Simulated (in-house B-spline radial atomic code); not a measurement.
# Ionising Hs96+ with different functionals

Computed with a radial B-spline atomic code at the basis-set limit: scalar-relativistic (spin-free X2C) Hamiltonian, Fermi nucleus of rms radius 5.96664 fm, spin-polarised at highest spin, spherical fractional occupations for the functionals. The ionisation energy is the difference of two self-consistent energies, [Ne] 3s2 → [Ne] 3s1, without Breit or QED terms; ε is the level of the shell that loses the electron (its least bound occupied spin orbital). There is no spin-orbit coupling in this Hamiltonian.

```
method           rung  ΔSCF (eV)  -ε(3s) (eV)
  RPBE            GGA    18259.1      18161.3
  BP86            GGA    18259.9      18164.5
  BLYP            GGA    18259.2      18164.4
  AM05            GGA    18244.9      18152.4
r2SCAN       meta-GGA          ?            ?
 B97-1  global hybrid    18253.8      18178.0
  PBE0  global hybrid          ?            ?
```

**Question.** What does r2SCAN give?

**Answer.** ΔSCF 18243.0 eV, and -ε(3s) = 18162.6 eV.

**Question.** What does PBE0 give?

**Answer.** ΔSCF 18256.0 eV, and -ε(3s) = 18182.7 eV.

**Question.** Among the functionals, which spreads more, the ΔSCF values or the orbital energies?

**Answer.** The orbital energies: ΔSCF values span about 16.8 eV and the orbital energies 30.3 eV.

**Question.** How do they compare with the NIST value?

**Answer.** NIST lists 18200 eV ± 400 (tabulated theory, ground level to ground level). Errors run from +43.0 to +59.9 eV; all lie within about twice that uncertainty, so the table can't rank the methods.

Run times: 7 timed runs behind this needed 0.07 to 0.2 s of wall time each (median 0.1 s), on one thread (processor not recorded).
